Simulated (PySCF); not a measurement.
H2B, charge +1, singlet, at a GFN2-xTB geometry (a state made from the parent by changing its charge). Base run: R2SCAN/def2-SVP (PySCF).

The PySCF input:
```python
from pyscf import gto, scf, dft

mol = gto.M(
    atom='''
B     0.000000    0.000000    0.000000
H    -0.000000   -0.000000   -1.175355
H     0.000000    0.000000    1.175355
''',
    basis='def2-svp',
    charge=1,
    spin=0,
    verbose=4,
)

mf = dft.RKS(mol)
mf.xc = 'r2scan'
mf.kernel()
```

The base run was repeated with changes; each row names its change, and settings that it needs were set with it.

```csv
change,ΔE vs base (µEh),fitting functions
base,0.0,-
auxbasis = def2-svp-ri,___,___
auxbasis = default (with mf = mf.density_fit()),-67.6,71
auxbasis = autoaux,-3.7,161
auxbasis = even-tempered beta=1.6,-0.3,254
auxbasis = def2-universal-jfit,-67.6,71
auxbasis = even-tempered beta=3.0,-36.5,116
auxbasis = cc-pvtz-jkfit,-10.7,139
auxbasis = cc-pvtz-ri,-55.8,141
auxbasis = cc-pvqz-jkfit,-5.1,208
```

Problem. Complete the blanks.

Solution. 
- auxbasis = def2-svp-ri, ΔE vs base (µEh): -989
- auxbasis = def2-svp-ri, fitting functions: 76

A fitting set is made for a task (jfit for Coulomb, jkfit for Coulomb and exchange, ri for correlation) and for a family of orbital bases.
